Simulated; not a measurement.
A set of 12 reactions (group exchange), with CCSD(T)/CBS values in kJ/mol:

| reaction | ΔE |
| --- | --- |
| `NCCCF` + `FCCF` → `FCC(F)CF` + `CCN` | -6.6 |
| `C[CH2][Al]([OH])[Cl]` + CH₃OH → `O[CH2][Al]([OH])[Cl]` + `CC` | 13.0 |
| `C=C(Cl)O[SiH3]` + `C[S][AlH][OH]` → `C[S][Al]([OH])[SiH3]` + `C=C(O)Cl` | 77.8 |
| `O[SiH]([SiH3])[AlH][Cl]` + CH₃OH → `[OH][AlH][Cl]` + `C[SiH](O)[SiH3]` | -245.8 |
| `FB[Si](Cl)(Cl)Cl` + BH₃ → `B[Si](Cl)(Cl)Cl` + `BF` | -13.5 |
| `B1O[SiH2]1` + `BC#CN` → `B[SiH]1BO1` + `C#CN` | 87.3 |
| `F/C=[CH]\[GeH2][F]` + `FC(F)F` → `[F][GeH3]` + `F/C=C/C(F)(F)F` | 29.2 |
| `OC(O)=NP` + `C[SiH2][SiH2]O` → `O[SiH2][SiH2]P` + `CN=C(O)O` | 26.2 |
| `N[SiH]([SiH3])[SnH3]` + `BC(F)[SiH3]` → `FC([SiH3])B[SiH3]` + `N[SiH2][SnH3]` | 16.3 |
| `B[CH](Cl)[GaH][OH]` + `[GaH3]` → `B[CH](Cl)[GaH2]` + `[OH][GaH2]` | -43.0 |
| `[AlH2][CH](S)[GeH3]` + `[AlH3]` → `[AlH2][CH]([AlH2])[GeH3]` + H₂S | -95.7 |
| `N#[C][Sn]([F])([Cl])[Cl]` + `CO[SiH2]Cl` → `CO[SiH](Cl)C#N` + `[F][SnH]([Cl])[Cl]` | -43.2 |

Isolated molecules relaxed with PBE0-D4/def2-TZVP; ΔE leaves out vibrations. CCSD(T)/CBS is the MP2 limit (def2-TZVPP, def2-QZVPP) plus CCSD(T) − MP2 in def2-TZVPP, frozen cores. This one scheme is used for every species. Double bonds are as drawn, so ΔE can hold a change between cis and trans. DFT in def2-TZVPP. B3LYP here is the variant with VWN-RPA as its local correlation; programs differ in this. Elements past krypton have def2 core potentials. For Ga, Ge, Sn outer-core shells are correlated without core-valence functions, which leaves a few kJ/mol of doubt a bond. Scalar relativity is left out up to krypton. Each species was taken in one conformer, which may not be the lowest. Close contacts that the SMILES don't draw, and that count in the energies: Cl···B 2.10 Å in `B[CH](Cl)[GaH][OH]`; Ga···Cl 2.52 Å in `B[CH](Cl)[GaH2]`.

Give the mean, mean absolute and largest difference (level minus CCSD(T)/CBS, kJ/mol) for: PBE-D4, r2SCAN-D4, PBE0-D4, B3LYP-D4, ωB97X-V, PBE, B3LYP, HF/def2-TZVPP, MP2/def2-TZVPP, SCS-MP2/def2-TZVPP, CCSD/def2-TZVPP, CCSD(T)/def2-TZVPP, SCS-MP2/def2-QZVPP, CCSD/CBS(def2). (An estimate is asked.)

The calculation gave: 
```csv
level,mean,mean absolute,largest
PBE-D4,-1.0,7.8,27.6
r2SCAN-D4,-1.8,5.0,12.7
PBE0-D4,-0.4,5.9,20.5
B3LYP-D4,1.5,4.3,13.7
ωB97X-V,0.9,3.9,8.0
PBE,-1.0,7.7,26.9
B3LYP,1.3,4.3,15.5
HF/def2-TZVPP,5.1,6.4,18.7
MP2/def2-TZVPP,0.9,3.9,-15.1
SCS-MP2/def2-TZVPP,2.1,3.6,11.1
CCSD/def2-TZVPP,0.3,0.9,3.3
CCSD(T)/def2-TZVPP,-0.1,1.3,-2.3
SCS-MP2/def2-QZVPP,2.2,3.9,12.7
CCSD/CBS(def2),0.4,0.9,2.2
```

The largest T1 diagnostic in the set is 0.021, for `B[SiH]1BO1` (customary mark 0.02).

CCSD(T)/CBS is a level of theory with its own doubt, and the functionals carry their triple-zeta basis error, so these figures describe this set and don't rank the functionals.

Wall-clock times of runs on species here (3 to 13 atoms): PBE-D4/def2-TZVPP single point (47 runs), 0.2 to 12 s each on 2 to 4 threads; B3LYP-D4/def2-TZVPP single point (47 runs), 0.25 to 12 s each on 2 to 4 threads; wB97X-V/def2-TZVPP single point (47 runs), 0.45 to 19 s each on 2 to 4 threads; MP2/def2-QZVPP single point (36 runs), 2.9 to 46 s each on 2 to 4 threads, plus one NVIDIA H100 GPU for one of the runs; CCSD(T)/def2-QZVPP single point (11 runs), 4.3 s to 4.8 min each on 2 to 4 threads, plus one NVIDIA H100 GPU for one of the runs; PBE0-D4/def2-TZVP vibrational analysis (39 runs), 2.1 s to 5.3 min each on 2 to 4 threads, plus one NVIDIA H100 GPU for one of the runs. They ran on various AMD EPYC, Arm Neoverse and Intel Xeon processors (where recorded). Some hosts and some GPUs were shared with other jobs. The program was a development build.
